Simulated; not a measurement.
A set of 12 reactions (ligand exchange), with CCSD(T)/CBS values in kJ/mol:

| reaction | ΔE |
| --- | --- |
| `[CH3][AlH][CH2]Br` + HI → `[CH3][AlH][I]` + `CBr` | -166.2 |
| `[CH3][In]([F])[TeH]` + H–F → `[CH3][In]([F])[F]` + H₂Te | 73.0 |
| `O[SiH2]S` + `OCS` → `OCS[SiH2]S` + H₂O | 20.7 |
| `CC(F)[SiH3]` + `CS[Si]O` → `CS[Si]O[SiH3]` + `CCF` | -117.1 |
| `[SiH3]NC(Cl)=[Se]` + `[CH3][Ga]([CH3])[OH]` → `[CH3][Ga]([CH3])[O][SiH3]` + `NC(Cl)=[Se]` | -56.1 |
| `[F][SnH]([Cl])[Cl]` + H₂S → `[SH][SnH]([Cl])[Cl]` + H–F | -13.5 |
| `[OH][Zr]([F])([F])[SH]` + HCl → `[OH][Zr]([F])([SH])[Cl]` + H–F | 6.7 |
| `[SiH3][AlH][SnH3]` + H–F → `[F][SnH3]` + `[AlH2][SiH3]` | 1.3 |
| `O[SiH]([SiH3])CCl` + HCl → `O[SiH](Cl)CCl` + SiH₄ | -117.2 |
| `[CH3][In]([Cl])[I]` + CH₃OH → `C[O][In]([CH3])[Cl]` + HI | 118.5 |
| `OB(O)[SiH2]F` + `CC(C)[TeH]` → `CC(C)[Te]B(O)O` + `F[SiH3]` | -72.5 |
| `C=C[SiH](F)S[SiH2]Cl` + `O[SiH3]` → `C=C[SiH](F)O[SiH3]` + `S[SiH2]Cl` | -57.0 |

Computed with an electronic-structure code on PBE0-D4/def2-TZVP structures; ΔE is electronic, products minus reactants. CCSD(T)/CBS is the MP2 limit (def2-TZVPP, def2-QZVPP) plus CCSD(T) − MP2 in def2-TZVPP, frozen cores. This one scheme is used for every species. DFT in def2-TZVPP. B3LYP here is the variant with VWN-RPA as its local correlation; programs differ in this. Elements past krypton have def2 core potentials. For Br, Ga, I, In, Se, Sn, Te, Zr outer-core shells are correlated without core-valence functions, which leaves a few kJ/mol of doubt a bond. Scalar relativity is left out up to krypton. Each species was taken in one conformer, which may not be the lowest.

Task: Give the mean, mean absolute and largest difference (level minus CCSD(T)/CBS, kJ/mol) for: PBE-D4, r2SCAN-D4, B3LYP-D4, PBE, r2SCAN, HF/def2-TZVPP, MP2/def2-TZVPP, CCSD/def2-TZVPP, CCSD(T)/def2-TZVPP, HF/def2-QZVPP, MP2/def2-QZVPP, SCS-MP2/def2-QZVPP, HF/CBS(def2), MP2/CBS(def2). (Best estimate.)

Result: Computed: 
| level | mean | mean absolute | largest |
| --- | --- | --- | --- |
| PBE-D4 | 4.8 | 9.4 | 17.0 |
| r2SCAN-D4 | 0.3 | 4.8 | -11.6 |
| B3LYP-D4 | -0.4 | 5.7 | -12.4 |
| PBE | 5.0 | 8.7 | 16.6 |
| r2SCAN | 0.3 | 5.2 | -12.6 |
| HF/def2-TZVPP | -6.0 | 20.5 | 36.2 |
| MP2/def2-TZVPP | -1.8 | 4.5 | -11.0 |
| CCSD/def2-TZVPP | -0.3 | 5.1 | 12.2 |
| CCSD(T)/def2-TZVPP | -0.1 | 3.3 | -6.7 |
| HF/def2-QZVPP | -6.6 | 21.9 | 37.6 |
| MP2/def2-QZVPP | -2.0 | 5.5 | -12.2 |
| SCS-MP2/def2-QZVPP | -2.9 | 5.1 | -10.8 |
| HF/CBS(def2) | -6.6 | 22.1 | 37.8 |
| MP2/CBS(def2) | -1.8 | 7.1 | -13.2 |

The largest T1 diagnostic in the set is 0.017, for `[OH][Zr]([F])([F])[SH]` (customary mark 0.02).

CCSD(T)/CBS is a level of theory with its own doubt, and the functionals carry their triple-zeta basis error, so these figures describe this set and don't rank the functionals.

Wall-clock times of runs on species here (2 to 16 atoms): PBE-D4/def2-TZVPP single point (43 runs), 0.2 to 6.5 s each on 2 to 4 threads, plus one NVIDIA H100 GPU for 4 of the runs; B3LYP-D4/def2-TZVPP single point (43 runs), 0.25 to 14 s each on 2 to 4 threads, plus one NVIDIA H100 GPU for 4 of the runs; CCSD(T)/def2-TZVPP single point (43 runs), 0.25 s to 7.9 min each on 2 to 4 threads, plus one NVIDIA H100 GPU for 7 of the runs; PBE0-D4/def2-TZVP vibrational analysis (35 runs), 0.8 s to 3.2 min each on 2 to 4 threads, plus one NVIDIA H100 GPU for 4 of the runs. They ran on various AMD EPYC, Arm Neoverse and Intel Xeon processors (where recorded). Some hosts and some GPUs were shared with other jobs. The program was a development build.
